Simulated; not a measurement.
Start from `C[O][In]([F])[SH]` and change one element to get `COB(F)S`.

PBE0-D4/def2-TZVP geometries, multiplicity 1. Each molecule was computed in one conformer, which needn't be the lowest.

Elements past krypton have def2 core potentials.

```json
{"property": "LUMO energy (PBE/def2-TZVPP) / eV", "`C[O][In]([F])[SH]`": "-3.03"}
{"property": "LUMO energy (ωB97M-V/def2-TZVPP) / eV", "`C[O][In]([F])[SH]`": "-0.22"}
{"property": "LUMO energy (B3LYP/def2-TZVPP) / eV", "`C[O][In]([F])[SH]`": "-2.47"}
{"property": "HOMO energy (PBE/def2-TZVPP) / eV", "`C[O][In]([F])[SH]`": "-6.39"}
{"property": "HOMO–LUMO gap (PBE0/def2-TZVPP) / eV", "`C[O][In]([F])[SH]`": "5.72"}
{"property": "HOMO–LUMO gap (B3LYP/def2-TZVPP) / eV", "`C[O][In]([F])[SH]`": "5.16"}
```

(1) Give the same properties after the change, and the shifts. (Estimate.)

## Answers

(1) The calculation gave: 
| property | `COB(F)S` | shift |
| --- | --- | --- |
| LUMO energy (PBE/def2-TZVPP) / eV | -0.32 | 2.71 |
| LUMO energy (ωB97M-V/def2-TZVPP) / eV | 2.09 | 2.31 |
| LUMO energy (B3LYP/def2-TZVPP) / eV | 0.27 | 2.74 |
| HOMO energy (PBE/def2-TZVPP) / eV | -6.41 | -0.02 |
| HOMO–LUMO gap (PBE0/def2-TZVPP) / eV | 8.28 | 2.56 |
| HOMO–LUMO gap (B3LYP/def2-TZVPP) / eV | 7.69 | 2.53 |

With PBE0 the HOMO rises by 0.19 eV and the LUMO rises by 2.74 eV, so the gap widens by about 2.55 eV. PBE moves the HOMO by -0.02 eV and ωB97M-V by 0.31 eV.

B3LYP here is the variant with VWN-RPA as its local correlation; programs differ in this.

Positive LUMOs are unbound, so they and the gaps depend on the basis.

Wall times of runs on species here (9 atoms): PBE0-D4/def2-TZVPP single point (2 runs), 2.5 to 3 s each on 2 to 4 threads; B97M-V/def2-TZVPP single point, 7 s on 4 threads; PBE0-D4/def2-TZVP relaxation (2 runs), 14 s to 1.8 min each on 2 to 4 threads, plus one NVIDIA H100 GPU for one of the runs; PBE0-D4/def2-TZVP vibrational analysis, 2 min on 4 threads. They ran on AMD EPYC 7R13 or Intel Xeon at 2.8 GHz. The hosts and some GPUs were shared, and the program was a development build.
